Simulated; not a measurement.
Reactions of C₂H₁₀Si₂ (`CC[SiH2][SiH3]`).

Gas-phase electronic energies from the program, PBE0-D4/def2-TZVP geometries. CBS: MP2 limit from def2 TZ/QZ plus the TZ coupled-cluster correction, frozen cores. This one scheme is used for every species. def2 core potentials past Kr. For I, Se, Sn, Te outer-core shells are correlated without core-valence functions, which leaves a few kJ/mol of doubt a bond. Scalar relativity is left out up to krypton. One conformer a species, not always the lowest.

(1) Order these by ΔE at CCSD(T)/CBS, lowest first. (An estimate is asked.)
A. `CC[SiH2][SiH3]` + `BN[SiH3]` → `[SiH3]BN[SiH3]` + `CC[SiH3]`
B. `CC[SiH2][SiH3]` + `[OH][Al]([F])[F]` → `CC[O][Al]([F])[F]` + disilane
C. `CC[SiH2][SiH3]` + HI → `CC[SiH2]I` + SiH₄
D. `CC[SiH2][SiH3]` + acetonitrile → `N#CC[SiH3]` + `CC[SiH3]`
E. `CC[SiH2][SiH3]` + H₂Se → `CC[SiH2][SeH]` + SiH₄
F. `CC[SiH2][SiH3]` + `ClC[TeH]` → `[SiH3][Te]CCl` + `CC[SiH3]`
G. `CC[SiH2][SiH3]` + `[OH][SnH3]` → `[SiH3][SiH2][O][SnH3]` + ethane
H. `CC[SiH2][SiH3]` + `OBCl` → `[SiH3][SiH2]OBCl` + ethane

Largest T1 diagnostic: 0.014, for `[SiH3][SiH2][O][SnH3]`.

Results:

(1) G (-1.16 eV), C (-0.99 eV), H (-0.89 eV), E (-0.71 eV), F (-0.61 eV), D (+0.08 eV), A (+0.23 eV), B (+0.81 eV).

Wall-clock times of runs on species here (2 to 14 atoms): PBE0-D4/def2-TZVP relaxation (21 runs), 2 to 99 s each; PBE0-D4/def2-TZVP vibrational analysis (16 runs), 3.6 s to 3.1 min each. They ran on 2 to 4 threads of various AMD EPYC, Arm Neoverse and Intel Xeon processors (where recorded). Some hosts were shared with other jobs. The program was a development build.
